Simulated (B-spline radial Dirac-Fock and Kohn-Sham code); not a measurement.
**X-ray emission lines of Bh¹⁰⁺**

System: Bh¹⁰⁺ in the configuration 1s2 2s2 2p6 3s2 3p6 3d10 4s2 4p6 4d10 4f14 5s2 5p6 5d10 5f11 6s2 6p6 (tabulated as the ground configuration, which this calculation does not bear out).

Input of the calculation (task.json; shells as n, l, electrons):

```json
{"items": [{
  "Z": 107,
  "q": 10,
  "cfg": [[1, 0, 2], [2, 0, 2], [2, 1, 6], [3, 0, 2], [3, 1, 6], [3, 2, 10], [4, 0, 2], [4, 1, 6], [4, 2, 10], [4, 3, 14], [5, 0, 2], [5, 1, 6], [5, 2, 10], [5, 3, 11], [6, 0, 2], [6, 1, 6]],
  "A": 270,
  "rrms": 5.9733,
  "do": ["binding"]
}]}
```

Command: `python xray_run.py task.json out`

These are calculated numbers from a radial atomic solver; the model is relaxed Dirac-Fock hole states (ΔSCF) with Breit and QED corrections and a finite nucleus. A line energy is the difference of two single-hole energies; the list is a selection of electric-dipole transitions between resolved j subshells. Electron correlation is not included.

```
 line  energy (eV)  wavelength (Å)
 K-P3     168830.3        0.073437
 K-P2     168793.5        0.073453
 K-O3     168461.7        0.073598
 K-O2     168307.9        0.073665
 K-N3     167089.5        0.074202
 K-N2     166527.1        0.074453
 K-M3     162304.7        0.076390
 K-M2     160309.2        0.077341
 K-L3     144383.8        0.085871
 K-L2     136101.8        0.091097
L1-P3      33774.1         0.36710
L1-P2      33737.3         0.36750
L1-O3      33405.5         0.37115
L1-O2      33251.7         0.37287
L2-P1      32652.3         0.37971
L2-O4      32510.0         0.38137
L2-O1      32105.0         0.38618
L1-N3      32033.3         0.38705
L1-N2      31470.9         0.39396
L2-N4      31343.6         0.39556
L2-N1      30195.2         0.41061
L1-M3      27248.6         0.45501
L2-M4      26938.1         0.46026
L1-M2      25253.0         0.49097
L3-P1      24370.2         0.50875
L3-O5      24251.0         0.51125
L3-O4      24227.9         0.51174
L3-O1      23822.9         0.52044
L2-M1      23723.3         0.52263
L3-N5      23156.8         0.53541
```
